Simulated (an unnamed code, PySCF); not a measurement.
System: C3H7F, charge 0, singlet. C3H7F (SMILES C(CF)C).
B3LYP-D3(BJ)/def2-TZVP minimum from the unnamed code:
```
C
H 1 1.0935
H 1 1.0951 2 106.65
C 1 1.5122 2 108.61 3 -115.47
H 4 1.0922 1 111.64 2 58.60
H 4 1.0936 5 109.20 1 -123.78
F 4 1.4010 5 107.07 6 -115.46
C 1 1.5260 2 110.34 3 119.82
H 8 1.0902 1 110.82 2 62.56
H 8 1.0909 9 108.05 1 121.89
H 8 1.0927 9 107.88 10 116.36
```

Total energies in hartree (unnamed code). Open shells are spin-unrestricted; no spin-orbit coupling. Cores are frozen in correlated methods. No relativity. Where a partner has so few electrons that a lower coupled-cluster level is exact, that level stands in.

```csv
species,HF/cc-pVTZ,CCSD(T)/cc-pVTZ,HF/cc-pVQZ,CCSD(T)/cc-pVQZ,CCSD(T)/cc-pVDZ,CCSDT(Q)/cc-pVDZ
1: C3H7F (SMILES CCCF),-217.19709,-218.04366,-217.21311,-218.11183,-217.81021,-217.81221
2: C (triplet),-37.69157,-37.78076,-37.69331,-37.78654,-37.76038,-37.76071
3: F (doublet),-99.40552,-99.62036,-99.41377,-99.65026,-99.52757,-99.52776
4: H (doublet),-0.49981,-0.49981,-0.49995,-0.49995,-0.49928,-0.49928
```

Task: Work out the enthalpy of formation at 298 K (by atomisation, with ideal-gas terms from PySCF's Hessian at B3LYP-D3(BJ)/def2-TZVP and the atoms' measured values of the G2/97 table; no spin-orbit terms) in kcal/mol: take Hartree-Fock from cc-pVQZ, extrapolate the CCSD(T) correlation energy as X^-3 (X = 3, 4), and add CCSDT(Q) - CCSD(T) in cc-pVDZ. The further terms named in the bracket sum to +1.50623 hartree. 1 hartree = 627.51 kcal/mol.

Result: 
Species 1: correlation (64·(-0.89872) - 27·(-0.84657))/37 = -0.93678; step -0.00200; E1 = -217.21311 + (-0.93678) + (-0.00200) = -218.15189
Species 2: correlation (64·(-0.09323) - 27·(-0.08919))/37 = -0.09618; step -0.00033; E2 = -37.69331 + (-0.09618) + (-0.00033) = -37.78982
Species 3: correlation (64·(-0.23649) - 27·(-0.21484))/37 = -0.25229; step -0.00019; E3 = -99.41377 + (-0.25229) + (-0.00019) = -99.66625
Species 4: correlation (64·(0.00000) - 27·(0.00000))/37 = 0.00000; step +0.00000; E4 = -0.49995 + (0.00000) + (+0.00000) = -0.49995
+1·E1 -3·E2 -1·E3 -7·E4 +1.50623 = -0.11030 hartree = -69.2 kcal/mol. Measured: -68.3 kcal/mol, -285.9 kJ/mol (CRC Handbook, as tabulated in the package chemicals); atomic spin-orbit terms, which the calculations lack, would raise the computed values. The composite differs from it by -0.9 kcal/mol; core, relativistic and spin-orbit terms are not in it.
